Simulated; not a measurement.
Isolated molecules relaxed with PBE0-D4/def2-TZVP; ΔE leaves out vibrations. CCSD(T)/CBS is the MP2 limit (def2-TZVPP, def2-QZVPP) plus CCSD(T) − MP2 in def2-TZVPP, frozen cores. This one scheme is used for every species. DFT in def2-TZVPP. One conformer a species, not always the lowest.

Reaction (ligand exchange at the Si–C bond): `C[Si](C)(C)CBCl` + NH₃ → `C[Si](C)(C)N` + `CBCl`

CCSD(T)/CBS gives -31.3 kJ/mol.

Q: Another level gave -23.9 kJ/mol. Which?
A. ωB97X-V/def2-TZVPP
B. revPBE-D4/def2-TZVPP
C. RPA@PBE/def2-TZVPP
D. BLYP/def2-TZVPP

A: B. revPBE-D4 -23.9, ωB97X-V -34.4, BLYP -45.6, RPA@PBE/def2-TZVPP -30.1 kJ/mol.

Largest T1 diagnostic among the species: 0.011.

Leaving LDA and LC-ωPBE aside and taking each functional with its dispersion term where it has one, the values, not all of them listed here, spread over 16.8 kJ/mol, from B2PLYP to revPBE-D4. LDA lies +3.2 kJ/mol from PBE without D4. From BLYP to BHLYP (50 % exact exchange), in def2-TZVPP and without D4, ΔE moves by −3.2 kJ/mol. The D4 term adds +11.5 kJ/mol with B3LYP and +7.1 kJ/mol with PBE0; it sums over pairs of atoms, weighted by their polarisabilities, and B3LYP, whose exchange is more repulsive, gets the larger term.

B3LYP here is the variant with VWN-RPA as its local correlation; programs differ in this.

CCSD(T)/CBS has its own doubt, a few kJ/mol and more with outer-core shells, so smaller differences from it don't rank the levels.

Wall-clock times of runs on species here (4 to 19 atoms): revPBE-D4/def2-TZVPP single point (4 runs), 0.56 to 4.7 s each on 2 to 8 threads, plus one NVIDIA H100 GPU for one of the runs; PBE0-D4/def2-TZVP vibrational analysis (3 runs), 7.5 s to 2.5 min each on 2 to 8 threads. They ran on AMD EPYC 7R13 or Arm Neoverse V2 (where recorded). Some hosts and some GPUs were shared, and the program was a development build.
